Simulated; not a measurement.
Fm LXV, 36 electrons, occupied as [Kr]. All-electron calculation, scalar-relativistic Kohn-Sham, PBE, spin-polarised, spherical densities, point nucleus. Program: a radial shooting solver on a logarithmic mesh with Libxc functionals.

Normalised radial functions P(r) = r R(r), r in bohr:

| r | 4s |
|---|---|
| 0.001142 | 0.4640 |
| 0.001452 | 0.5237 |
| 0.001831 | 0.5817 |
| 0.002327 | 0.6377 |
| 0.002935 | 0.6822 |
| 0.003731 | 0.7094 |
| 0.004705 | 0.7061 |
| 0.005981 | 0.6576 |
| 0.007604 | 0.5467 |
| 0.009589 | 0.3663 |
| 0.01219 | 0.0973 |
| 0.01537 | -0.2316 |
| 0.01954 | -0.6014 |
| 0.02465 | -0.9082 |
| 0.03133 | -1.0498 |
| 0.03951 | -0.8884 |
| 0.05023 | -0.3403 |
| 0.06335 | 0.4678 |
| 0.08053 | 1.2547 |
| 0.1016 | 1.4820 |
| 0.1291 | 0.7937 |
| 0.1628 | -0.5963 |
| 0.207 | -1.9676 |
| 0.261 | -2.3832 |
| 0.3318 | -1.7549 |
| 0.4185 | -0.8273 |
| 0.532 | -0.2248 |
| 0.6709 | -0.0347 |
| 0.8529 | -0.0023 |

4s: eigenvalue -5232.5 eV, 3 radial nodes at r = 0.0131, 0.0557, 0.149 bohr, <r> = 0.256 bohr, 90 % of the charge inside 0.362 bohr.

Time and hardware: the calculation behind this took 0.18 s on one thread (processor not recorded).
